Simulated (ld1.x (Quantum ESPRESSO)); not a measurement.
Logarithmic derivatives: ruthenium, ultrasoft

```json
{"Element": "ruthenium (Ru)", "Generator": "ld1.x (Quantum ESPRESSO) 7.5", "Type": "ultrasoft", "Functional": "PBE", "Relativity": "non-relativistic", "Frozen core": "[Ar] 3d10", "Valence charge": "16", "Reference configuration": "4s2 4p6 4d7 5s0 5p0 (charge +1)", "Partial waves": "4s (bound): rcut 1.80, rcutus 1.95 bohr; 5s (bound, empty): rcut 1.80, rcutus 1.95 bohr; 4p (bound): rcut 2.05, rcutus 2.15 bohr; 5p (bound, empty): rcut 2.05, rcutus 2.15 bohr; 4d (bound): rcut 1.60, rcutus 2.10 bohr; 4d channel at 1.25 Ry: rcut 1.60, rcutus 2.10 bohr", "Local potential": "all-electron potential smoothed inside 1.80 bohr (lloc = -2)", "Core correction": "none", "Augmentation charge": "built from norm-conserving waves at rcut, not smoothed further"}
```

The phase is arctan(r·u′/u) with u = r·R(r), unwrapped; energies in Ry, scanned from -8 to 5 Ry. A pole is an energy at which the radial function vanishes at the test radius. The pseudo phase is shifted by a multiple of π to meet the all-electron one at the reference energy, and phase errors are pseudo minus all-electron; the curves can meet again beyond the range given. Levels narrower than the energy grid can be missing from the lists of poles.

```csv
channel,radius (bohr),reference energy (Ry),"poles, all-electron","poles, pseudo",unbroken range about the reference energy with phases within 0.05 rad,phase error 1 Ry above the reference energy (rad)
s,2.36,-0.73,"-5.72, 3.34",-5.18,not even at the reference energy,+1.332
p,2.36,-0.44,"-3.72, 4.63",-3.23,not even at the reference energy,+1.073
d,2.36,-0.94,-0.37,"0.10, 1.99",not even at the reference energy,+0.129
```

A Bessel basis up to 400 Ry misses an occupied level by 2.98 Ry, so cutoffs and ghosts were not judged. Its overlap operator is not positive definite in a basis up to 400 Ry (lowest eigenvalue s -0.0020), so the file is unfit for use: the generalised eigenproblem breaks down once the basis is large enough, and its test numbers describe a broken file. The potential misses its own reference levels by up to 7.2 eV, so it is not fit for use.

Phases in the s channel:

```csv
E (Ry),all-electron,pseudo
-8.00,1.396,1.398
-7.76,1.391,1.394
-7.52,1.386,1.390
-7.28,1.380,1.385
-7.04,1.373,1.379
-6.80,1.364,1.373
-6.56,1.351,1.365
-6.32,1.328,1.355
-6.08,1.268,1.340
-5.84,-0.528,1.316
-5.60,-1.673,1.256
-5.36,-1.728,0.515
-5.12,-1.752,-1.633
-4.88,-1.768,-1.716
-4.64,-1.780,-1.746
-4.40,-1.792,-1.765
-4.16,-1.804,-1.780
-3.92,-1.817,-1.792
-3.68,-1.830,-1.805
-3.44,-1.845,-1.817
-3.20,-1.861,-1.831
-2.96,-1.880,-1.845
-2.72,-1.902,-1.860
-2.48,-1.928,-1.878
-2.24,-1.959,-1.897
-2.00,-1.998,-1.919
-1.76,-2.047,-1.945
-1.52,-2.111,-1.976
-1.28,-2.199,-2.013
-1.04,-2.323,-2.058
-0.80,-2.506,-2.113
-0.56,-2.780,-2.185
-0.32,-3.156,-2.278
-0.08,-3.560,-2.403
0.16,-3.887,-2.573
0.40,-4.112,-2.801
0.64,-4.263,-3.086
0.88,-4.368,-3.395
1.12,-4.443,-3.676
1.36,-4.500,-3.899
1.60,-4.544,-4.065
1.84,-4.580,-4.187
2.08,-4.609,-4.278
2.32,-4.634,-4.348
2.56,-4.656,-4.403
2.80,-4.675,-4.447
3.04,-4.693,-4.484
3.28,-4.708,-4.514
3.52,-4.723,-4.539
3.76,-4.737,-4.561
4.00,-4.750,-4.580
4.24,-4.763,-4.597
4.48,-4.776,-4.612
4.72,-4.789,-4.626
4.96,-4.802,-4.638
```

Cost: the calculation behind this needed 2.5 s of wall time on one thread (processor not recorded).
